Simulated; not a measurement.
Two isomers of C3H6Si: A = `C#CC[SiH3]`, B = `[SiH3]C1=CC1`.

Gas-phase electronic energies from the program, PBE0-D4/def2-TZVP geometries. CCSD(T)/CBS adds triple-zeta CCSD(T) − MP2 to the extrapolated MP2 energy (def2 sets, frozen cores). DFT in def2-TZVPP.

Problem. Which isomer does CCSD(T)/CBS put lower? Give the gap. (Best estimate.)

Solution. Computed: A, by 67.4 kJ/mol.

Problem. Give E(B) − E(A) in kJ/mol with BLYP-D4, CCSD(T)/def2-SVP, ωB97M-V, PBE0-D4, HF/def2-TZVPP, CCSD(T)/def2-TZVPP, MP2/def2-TZVPP. (Best estimate.)

Solution. The calculation gave: BLYP-D4 67.9, CCSD(T)/def2-SVP 56.9, ωB97M-V 61.6, PBE0-D4 48.8, HF/def2-TZVPP 78.2, CCSD(T)/def2-TZVPP 67.4, MP2/def2-TZVPP 67.8. None reverses the order clearly.

Problem. Does the order hold for the free energy at 298.15 K (harmonic terms from PBE0-D4)? (Best estimate.)

Solution. The program gave: Yes: G(B) − G(A) = +70.3 kJ/mol.

Largest T1 diagnostic: 0.012.

In def2-TZVPP, CCSD(T) changes the Hartree–Fock value by −10.8 kJ/mol (the triples alone add −1.4 kJ/mol) and MP2 changes it by −10.3 kJ/mol. At CCSD(T), def2-SVP lies −10.5 kJ/mol from the extrapolated value and def2-TZVPP +0.0 kJ/mol.

Wall times of runs on species here (10 atoms): BLYP-D4/def2-TZVPP single point (2 runs), 1.7 to 2.6 s each; PBE0-D4/def2-TZVP vibrational analysis (2 runs), 1.9 to 2.7 min each. They ran on 2 threads of AMD EPYC 9R14 or Arm Neoverse V1. The hosts were shared with other jobs. The program was a development build.
